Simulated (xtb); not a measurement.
pyridine (C$_{5}$H$_{5}$N), singlet, geometry from GFN2-xTB. Base run: GFN2-xTB (xtb).

The xtb input:
```
$ xtb mol.xyz --gfn 2 --json

# file mol.xyz
11

N      0.00742982    -0.00202824     1.39890042
C     -0.00729504     0.00199145    -1.37352275
C      0.00593743     1.13226510     0.72050688
C      0.00169873    -1.13434967     0.71724306
C     -0.00577111    -1.19111707    -0.66858228
C     -0.00131259     1.19305082    -0.66514919
H     -0.01303551     0.00355852    -2.45435009
H      0.01080092     2.03373642     1.31980399
H      0.00318739    -2.03755505     1.31394154
H     -0.01026046    -2.14122739    -1.18042206
H     -0.00224565     2.14464139    -1.17425062
```

Variants of this job, named by their change:

```json
[
 {"change": "base", "ΔE vs base (kJ/mol)": "0.00", "HOMO-LUMO gap (eV)": "3.21", "dipole (D)": "2.10", "G_solv (kcal/mol)": "-", "SCF cycles": "10"},
 {"change": "alpb = chcl3", "ΔE vs base (kJ/mol)": "-21.56", "HOMO-LUMO gap (eV)": "3.27", "dipole (D)": "2.40", "G_solv (kcal/mol)": "-5.38", "SCF cycles": "10"},
 {"change": "etemp = 1000", "ΔE vs base (kJ/mol)": "0.00", "HOMO-LUMO gap (eV)": "3.21", "dipole (D)": "2.10", "G_solv (kcal/mol)": "-", "SCF cycles": "10"},
 {"change": "alpb = ether", "ΔE vs base (kJ/mol)": "-20.59", "HOMO-LUMO gap (eV)": "3.24", "dipole (D)": "2.32", "G_solv (kcal/mol)": "-5.06", "SCF cycles": "10"},
 {"change": "alpb = acetone", "ΔE vs base (kJ/mol)": "-21.77", "HOMO-LUMO gap (eV)": "3.23", "dipole (D)": "2.24", "G_solv (kcal/mol)": "-5.26", "SCF cycles": "10"},
 {"change": "alpb = dmf", "ΔE vs base (kJ/mol)": "-22.16", "HOMO-LUMO gap (eV)": "3.23", "dipole (D)": "2.25", "G_solv (kcal/mol)": "-5.36", "SCF cycles": "10"},
 {"change": "etemp = 5000", "ΔE vs base (kJ/mol)": "…", "HOMO-LUMO gap (eV)": "…", "dipole (D)": "…", "G_solv (kcal/mol)": "-", "SCF cycles": "10"}
]
```

Problem. Fill in the missing entries.

Solution. 
- etemp = 5000, ΔE vs base (kJ/mol): -4.76
- etemp = 5000, HOMO-LUMO gap (eV): 3.29
- etemp = 5000, dipole (D): 1.97

ALPB and GBSA are two models with their own fitted parameters for each solvent, which aren't always the measured dielectric constant.
